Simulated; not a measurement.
Problem. Pa+, configuration [Rn] 5f2 7s2 (the NIST ground configuration). Calculated with a radial shooting solver on a logarithmic mesh with Libxc functionals: Dirac Kohn-Sham, PW91, spin-unpolarised, spherical densities, finite nucleus; open shells are shared between the two j in proportion to 2j + 1; Fermi nuclear charge, rms radius 5.6995 fm. Some entries of the table are withheld. Estimate them.

| orbital | occ. | eigenvalue (hartree) | <1/r> (bohr^-1) | r(max) (bohr) |
|---|---|---|---|---|
| 1s1/2 | 2 | -4139.595 | 120.1 | 0.008290 |
| 2s1/2 | 2 | -770.1883 | 30.30 | 0.04938 |
| 2p1/2 | 2 | -743.1642 | 30.28 | 0.03532 |
| 2p3/2 | 4 | -609.9186 | 22.50 | 0.04412 |
| 3s1/2 | 2 | -193.8607 | 11.04 | 0.1393 |
| 3p1/2 | 2 | -181.4100 | 10.96 | 0.1290 |
| 3p3/2 | 4 | -150.8020 | 8.903 | 0.1465 |
| 3d3/2 | 4 | -130.7212 | 8.806 | 0.1128 |
| 3d5/2 | 6 | -124.4731 | 8.387 | 0.1174 |
| 4s1/2 | 2 | -49.20578 | 4.731 | 0.3103 |
| 4p1/2 | 2 | -43.58338 | 4.624 | 0.3062 |
| 4p3/2 | 4 | -35.64900 | 3.916 | 0.3403 |
| 4d3/2 | 4 | -26.59435 | 3.735 | 0.3284 |
| 4d5/2 | 6 | -25.13031 | 3.588 | 0.3382 |
| 4f5/2 | 6 | -13.24215 | 3.315 | 0.2887 |
| 4f7/2 | 8 | -12.86478 | 3.260 | 0.2930 |
| 5s1/2 | 2 | -11.03068 | 2.088 | 0.6476 |
| 5p1/2 | 2 | -8.86453 | (1) | 0.6671 |
| 5p3/2 | 4 | -7.01766 | (2) | 0.7389 |
| 5d3/2 | 4 | -3.83526 | 1.491 | (3) |
| 5d5/2 | 6 | -3.56295 | 1.437 | (4) |
| 6s1/2 | 2 | -1.93631 | 0.8799 | 1.386 |
| 6p1/2 | 2 | -1.31469 | 0.7785 | 1.515 |
| 6p3/2 | 4 | -1.01088 | 0.6720 | 1.706 |
| 5f5/2 | 0.857143 | -0.36189 | 0.8783 | 1.102 |
| 7s1/2 | 2 | -0.35939 | 0.3351 | 3.372 |
| 5f7/2 | 1.14286 | -0.33541 | 0.8538 | 1.125 |
| 6d3/2 | 0 | -0.33207 | 0.4451 | 2.320 |
| 6d5/2 | 0 | -0.31042 | 0.4247 | 2.422 |
| 7p1/2 | 0 | -0.23809 | 0.2744 | 4.018 |
| 7p3/2 | 0 | -0.20232 | 0.2435 | 4.513 |

Solution. 
(1) 5p1/2 <1/r> (bohr^-1): 1.977
(2) 5p3/2 <1/r> (bohr^-1): 1.716
(3) 5d3/2 r(max) (bohr): 0.8025
(4) 5d5/2 r(max) (bohr): 0.8264

Timing: the run behind this took 0.25 s on one thread (processor not recorded).
